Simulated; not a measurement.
## Molecular dynamics of Al$_{8}$N

input.yaml

```yaml
crystal:
  lattice:
    - [5.727565, 0.0, 0.0]
    - [0.0, 5.727565, 0.0]
    - [0.0, 0.0, 18.075]
  atoms:
    - { symbol: Al, position: [0.25, 0.25, 0.055325] }
    - { symbol: Al, position: [0.75, 0.25, 0.055325] }
    - { symbol: Al, position: [0.25, 0.75, 0.055325] }
    - { symbol: Al, position: [0.75, 0.75, 0.055325] }
    - { symbol: Al, position: [0.00033214, 3.579e-05, 0.17166721] }
    - { symbol: Al, position: [0.50035207, 0.00019133, 0.17532579] }
    - { symbol: Al, position: [0.00034471, 0.50008302, 0.17166419] }
    - { symbol: Al, position: [0.50034537, 0.49994745, 0.17535051] }
    - { symbol: Al, position: [0.24208413, 0.2500711, 0.27499338] }
    - { symbol: Al, position: [0.75877065, 0.25006138, 0.27498113] }
    - { symbol: Al, position: [0.24192782, 0.75009842, 0.2750122] }
    - { symbol: Al, position: [0.75895772, 0.75011284, 0.27497551] }
    - { symbol: Al, position: [0.00063855, -0.0001071, 0.40039132] }
    - { symbol: Al, position: [0.50086694, 0.00058942, 0.38597798] }
    - { symbol: Al, position: [0.00077492, 0.50047189, 0.40059937] }
    - { symbol: Al, position: [0.50088637, 0.49973635, 0.38572087] }
    - { symbol: "N", position: [0.54491716, 0.7600736, 0.59638782] }
    - { symbol: "N", position: [0.70583741, 0.75815737, 0.62968093] }
basis:
  ecutwfc: 420.0
kpoints:
  mp_grid: { grid: [2, 2, 1] }
hamiltonian:
  xc: pbesol
scf:
  occupations: { method: fermi_dirac, width: 0.05 }
  lower_state_search: "off"
md:
  timestep: 1
  n_steps: 170
  ensemble: nve
  temperature: 2400.0
  initial_velocities: maxwell_boltzmann
  seed: 692740
  constraints: [{ sites: [0, 1, 2, 3] }]
```

Command:

```bash
$ dft run input.yaml --threads 1 --pin off --max-ram 3072MiB --backend cpu --events-out ev --progress --plain --runs-dir out
```

It starts from a relaxed structure.

Output, in part (step lines):

```
md step     0: t =     0.00 fs  T =  2400.0 K  F+E_penalty+E_count = -9144.23694303 eV  E_kin = 4.343136 eV  conserved = -9139.89380707 eV  (14 SCF iters)
md step     1: t =     1.00 fs  T =  2390.7 K  F+E_penalty+E_count = -9144.21952185 eV  E_kin = 4.326291 eV  conserved = -9139.89323105 eV  (10 SCF iters)
md step     2: t =     2.00 fs  T =  2367.6 K  F+E_penalty+E_count = -9144.17665285 eV  E_kin = 4.284437 eV  conserved = -9139.89221608 eV  (10 SCF iters)
md step     3: t =     3.00 fs  T =  2338.8 K  F+E_penalty+E_count = -9144.12384732 eV  E_kin = 4.232422 eV  conserved = -9139.89142573 eV  (10 SCF iters)
md step     4: t =     4.00 fs  T =  2311.1 K  F+E_penalty+E_count = -9144.07347718 eV  E_kin = 4.182213 eV  conserved = -9139.89126441 eV  (10 SCF iters)
md step     5: t =     5.00 fs  T =  2285.7 K  F+E_penalty+E_count = -9144.02816884 eV  E_kin = 4.136368 eV  conserved = -9139.89180040 eV  (4 SCF iters)
md step     6: t =     6.00 fs  T =  2258.4 K  F+E_penalty+E_count = -9143.97965509 eV  E_kin = 4.086891 eV  conserved = -9139.89276412 eV  (4 SCF iters)
md step     7: t =     7.00 fs  T =  2221.2 K  F+E_penalty+E_count = -9143.91323146 eV  E_kin = 4.019658 eV  conserved = -9139.89357352 eV  (4 SCF iters)
[... lines left out ...]
md step   170: t =   170.00 fs  T =  1603.6 K  F+E_penalty+E_count = -9142.79482748 eV  E_kin = 2.901867 eV  conserved = -9139.89296019 eV  (8 SCF iters)
```

The steps, from the saved trajectory:

| time (fs) | T (K) | potential energy less start (eV) | conserved less start (meV/atom) |
| --- | --- | --- | --- |
| 0.0 | 2400 | 0.000 | 0.00 |
| 5.0 | 2286 | 0.209 | 0.11 |
| 10.0 | 2025 | 0.682 | 0.15 |
| 15.0 | 1685 | 1.295 | 0.07 |
| 20.0 | 1331 | 1.938 | 0.14 |
| 25.0 | 1080 | 2.394 | 0.23 |
| 30.0 | 984 | 2.565 | 0.13 |
| 35.0 | 954 | 2.619 | 0.06 |
| 40.0 | 908 | 2.703 | 0.17 |
| 45.0 | 896 | 2.725 | 0.17 |
| 50.0 | 951 | 2.622 | 0.05 |
| 55.0 | 1019 | 2.501 | 0.11 |
| 60.0 | 1115 | 2.330 | 0.19 |
| 65.0 | 1276 | 2.035 | 0.07 |
| 70.0 | 1433 | 1.751 | 0.05 |
| 75.0 | 1560 | 1.524 | 0.17 |
| 80.0 | 1693 | 1.282 | 0.11 |
| 85.0 | 1766 | 1.148 | 0.02 |
| 90.0 | 1721 | 1.231 | 0.12 |
| 95.0 | 1609 | 1.435 | 0.17 |
| 100.0 | 1454 | 1.714 | 0.07 |
| 105.0 | 1235 | 2.111 | 0.10 |
| 110.0 | 1004 | 2.531 | 0.21 |
| 115.0 | 858 | 2.794 | 0.15 |
| 120.0 | 818 | 2.864 | 0.09 |
| 125.0 | 868 | 2.775 | 0.19 |
| 130.0 | 1030 | 2.482 | 0.17 |
| 135.0 | 1259 | 2.066 | 0.04 |
| 140.0 | 1439 | 1.741 | 0.10 |
| 145.0 | 1573 | 1.500 | 0.17 |
| 150.0 | 1695 | 1.277 | 0.05 |
| 155.0 | 1734 | 1.206 | 0.06 |
| 160.0 | 1699 | 1.272 | 0.18 |
| 165.0 | 1668 | 1.326 | 0.10 |
| 170.0 | 1604 | 1.442 | 0.05 |

All steps were run. The conserved energy stayed within 0.23 meV per atom of its start (net change 0.047 meV per atom), so the integration is sound. The temperature averaged 0.57 of the 2400 K drawn at the start: a run that starts near a minimum puts about half its kinetic energy into the potential. A run of 0.17 ps of so small a system gives no equilibrium averages. Limits of this set-up: coarse k mesh, slab without dipole correction, no dispersion correction for a molecule that may bind weakly.

Mean squared displacements from the first frame to the last: Al 0.35 Å², N 5.03 Å².

Last frame:

```xyz
18
Lattice="5.7276 0.0000 0.0000 0.0000 5.7276 0.0000 0.0000 0.0000 18.0750" Properties=species:S:1:pos:R:3
Al 1.432 1.432 1.000
Al 4.296 1.432 1.000
Al 1.432 4.296 1.000
Al 4.296 4.296 1.000
Al 0.271 -0.006 2.734
Al 2.736 0.193 2.897
Al 0.251 2.871 3.211
Al 2.971 2.870 2.954
Al 1.674 1.724 5.105
Al 4.288 1.205 4.837
Al 1.589 4.530 4.747
Al 4.622 4.192 4.825
Al -0.392 1.309 7.375
Al 2.673 0.005 7.332
Al 0.186 4.416 7.384
Al 2.958 2.955 7.172
N 1.744 5.724 11.354
N 2.134 5.467 10.359
```

The run took 14 min on 1 thread of Arm Neoverse V1 (shared host), peak memory 0.68 GiB.
